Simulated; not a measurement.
# Molecular dynamics of CH$_{12}$Si$_{4}$

The input (input.yaml):

```yaml
crystal:
  periodic: [false, false, false]
  atoms:
    - { symbol: Si, position_ang: [0.001102, -0.0073, -0.020378] }
    - { symbol: C, position_ang: [0.028788, -0.166053, 1.853231] }
    - { symbol: H, position_ang: [-0.989057, -0.231481, 2.261573] }
    - { symbol: H, position_ang: [0.573126, -1.067116, 2.167627] }
    - { symbol: H, position_ang: [0.519962, 0.699829, 2.318055] }
    - { symbol: Si, position_ang: [2.11375, 0.119904, -0.759228] }
    - { symbol: H, position_ang: [2.874994, -1.058507, -0.392046] }
    - { symbol: H, position_ang: [2.157988, 0.235945, -2.20383] }
    - { symbol: H, position_ang: [2.797727, 1.273197, -0.207151] }
    - { symbol: Si, position_ang: [-1.124944, 1.853307, -0.563983] }
    - { symbol: H, position_ang: [-2.492525, 1.804245, -0.083992] }
    - { symbol: H, position_ang: [-0.502635, 3.032703, 0.005579] }
    - { symbol: H, position_ang: [-1.172799, 2.035676, -2.001612] }
    - { symbol: Si, position_ang: [-1.014816, -1.812806, -0.876676] }
    - { symbol: H, position_ang: [-2.375363, -1.934768, -0.389108] }
    - { symbol: H, position_ang: [-1.073714, -1.744575, -2.324129] }
    - { symbol: H, position_ang: [-0.312185, -3.032099, -0.524932] }
basis:
  gaussian: { orbitals: STO-3G }
hamiltonian:
  xc: lda
md:
  timestep: 1.0
  n_steps: 250
  ensemble: nvt_nose_hoover
  temperature: 1000.0
  initial_velocities: maxwell_boltzmann
  seed: 826583
  temperature_schedule:
    - { n_steps: 62, end_temperature: 1000.0 }
    - { n_steps: 188, end_temperature: 10.0 }
```

Launched with:

```bash
$ dft run input.yaml --threads 1 --pin off --max-ram 2048MiB --backend cpu --events-out ev --progress --plain --runs-dir out
```

It starts from a relaxed structure.

Output, in part (step lines, the closing report, with atoms numbered from 0):

```
md step     0: t =     0.00 fs  T =  1000.0 K (target 1000.0 K)  F+E_penalty+E_count = -32223.85129554 eV  E_kin = 1.938900 eV  conserved = -32221.91239555 eV  (21 SCF iters)
md step     1: t =     1.00 fs  T =   881.9 K (target 1000.0 K)  F+E_penalty+E_count = -32223.59433292 eV  E_kin = 1.710000 eV  conserved = -32221.88433808 eV  (23 SCF iters)
md step     2: t =     2.00 fs  T =   651.0 K (target 1000.0 K)  F+E_penalty+E_count = -32223.12134232 eV  E_kin = 1.262194 eV  conserved = -32221.85919396 eV  (23 SCF iters)
md step     3: t =     3.00 fs  T =   499.1 K (target 1000.0 K)  F+E_penalty+E_count = -32222.81673531 eV  E_kin = 0.967642 eV  conserved = -32221.84924422 eV  (24 SCF iters)
md step     4: t =     4.00 fs  T =   508.0 K (target 1000.0 K)  F+E_penalty+E_count = -32222.84024416 eV  E_kin = 0.984969 eV  conserved = -32221.85561524 eV  (24 SCF iters)
md step     5: t =     5.00 fs  T =   626.6 K (target 1000.0 K)  F+E_penalty+E_count = -32223.09096312 eV  E_kin = 1.214829 eV  conserved = -32221.87679553 eV  (23 SCF iters)
md step     6: t =     6.00 fs  T =   691.0 K (target 1000.0 K)  F+E_penalty+E_count = -32223.24288066 eV  E_kin = 1.339702 eV  conserved = -32221.90430761 eV  (23 SCF iters)
md step     7: t =     7.00 fs  T =   541.2 K (target 1000.0 K)  F+E_penalty+E_count = -32222.94189727 eV  E_kin = 1.049275 eV  conserved = -32221.89426544 eV  (22 SCF iters)
[... lines left out ...]
md step   247: t =   247.00 fs  T =   444.2 K (target 28.4 K)  F+E_penalty+E_count = -32222.73275785 eV  E_kin = 0.861347 eV  conserved = -32221.85362121 eV  (22 SCF iters)
md step   248: t =   248.00 fs  T =   528.9 K (target 23.2 K)  F+E_penalty+E_count = -32222.92783888 eV  E_kin = 1.025541 eV  conserved = -32221.85973326 eV  (23 SCF iters)
md step   249: t =   249.00 fs  T =   668.1 K (target 17.9 K)  F+E_penalty+E_count = -32223.24799207 eV  E_kin = 1.295378 eV  conserved = -32221.87565487 eV  (22 SCF iters)
md step   250: t =   250.00 fs  T =   737.7 K (target 12.6 K)  F+E_penalty+E_count = -32223.45046982 eV  E_kin = 1.430294 eV  conserved = -32221.89411999 eV  (22 SCF iters)
Total energy: -32223.45049777 eV, -1184.1899639538 hartree
Atom 0 at    -0.052215     0.038211    -0.034790 Å, force     0.189524     0.648356     0.274083 eV/Å
Atom 1 at    -0.158576    -0.173589     1.848415 Å, force    -0.736522    -0.318388     0.248437 eV/Å
Atom 2 at    -1.239538    -0.152301     2.181896 Å, force     1.092776     0.196150    -0.370616 eV/Å
Atom 3 at     0.193308    -1.197118     2.080690 Å, force     0.125130     0.347719     0.176921 eV/Å
Atom 4 at     0.413956     0.560230     2.460268 Å, force    -0.270670    -0.363134    -0.452153 eV/Å
Atom 5 at     2.081799    -0.011219    -0.778813 Å, force    -0.228663     0.507176     1.298156 eV/Å
Atom 6 at     2.836240    -1.071142    -0.115908 Å, force    -0.154314    -0.017768    -0.430937 eV/Å
Atom 7 at     2.201893    -0.013183    -2.212754 Å, force     0.050724    -0.201850    -0.240550 eV/Å
Atom 8 at     2.669684     1.209543    -0.275980 Å, force     0.269412     0.149861    -0.191450 eV/Å
Atom 9 at    -1.145153     1.948812    -0.510111 Å, force     0.581318     0.323911     0.851656 eV/Å
Atom 10 at    -0.343608     3.076958    -0.009450 Å, force    -0.195976    -0.365208    -0.310159 eV/Å
Atom 11 at    -1.471643     2.236626    -1.896457 Å, force    -0.151554    -0.174589     0.106824 eV/Å
Atom 12 at    -2.295418     1.935398     0.383212 Å, force    -0.181412     0.074398    -0.454516 eV/Å
Atom 13 at    -0.834096    -1.809594    -0.917207 Å, force    -0.756866    -1.392055     0.134175 eV/Å
Atom 14 at    -2.168663    -2.342664    -0.509338 Å, force     0.753231     0.620507    -0.375591 eV/Å
Atom 15 at    -0.758791    -1.654157    -2.366476 Å, force    -0.099247    -0.328046     0.189674 eV/Å
Atom 16 at     0.104229    -2.850477    -0.460760 Å, force    -0.286891     0.292962    -0.453953 eV/Å
Dipole moment:    -0.037331    -0.001807    -0.046518 e Å
```

The steps, from the saved trajectory:

```
time (fs)  T (K)  potential energy less start (eV)  conserved less start (meV/atom)
        0   1000                             0.000                             0.00
        8    327                             1.387                             4.70
       16    526                             0.952                             1.36
       24    493                             1.059                             3.06
       32    686                             0.698                             2.14
       40    377                             1.311                             1.65
       48    469                             1.193                             3.46
       56    703                             0.750                             1.55
       64    336                             1.550                             3.60
       72    514                             1.219                             2.00
       80    532                             1.273                             3.75
       88    817                             0.743                             0.95
       96    340                             1.764                             3.43
      104    580                             1.362                             3.98
      112    873                             0.795                             0.42
      120    521                             1.617                             5.79
      128    724                             1.185                             1.43
      136    669                             1.379                             4.39
      144    687                             1.357                             3.41
      152    690                             1.338                             1.63
      160    746                             1.271                             3.46
      168    916                             0.926                             2.39
      176    469                             1.817                             4.42
      184    640                             1.435                             2.49
      192    695                             1.322                             4.05
      200    879                             0.865                             1.31
      208    435                             1.716                             3.89
      216    530                             1.459                             4.05
      224    658                             1.058                             1.39
      232    541                             1.193                             3.87
      240    532                             1.065                             2.01
      248    529                             0.923                             3.10
```

The run went to its last step. The conserved energy wandered by up to 6.1 meV per atom (net 1.1 meV per atom), which is poor conservation. The schedule's set-point averaged 339 K over the second half and the system 640 K, so it lags behind the ramp. A run of 0.25 ps of so small a system gives no equilibrium averages. Limits of this set-up: minimal basis.

The same pairs are bonded in the first frame and the last. Pairs count as bonded within 1.25 times the sum of covalent radii (0.12 Å more for H–H).

Last frame:

```xyz
17
Properties=species:S:1:pos:R:3
Si -0.052 0.038 -0.035
C -0.159 -0.174 1.848
H -1.240 -0.152 2.182
H 0.193 -1.197 2.081
H 0.414 0.560 2.460
Si 2.082 -0.011 -0.779
H 2.836 -1.071 -0.116
H 2.202 -0.013 -2.213
H 2.670 1.210 -0.276
Si -1.145 1.949 -0.510
H -0.344 3.077 -0.009
H -1.472 2.237 -1.897
H -2.295 1.935 0.383
Si -0.834 -1.810 -0.917
H -2.169 -2.343 -0.509
H -0.759 -1.654 -2.366
H 0.104 -2.850 -0.461
```

Time of the run: 14 min on 1 thread of Arm Neoverse V1 (shared host), peak memory 0.11 GiB.
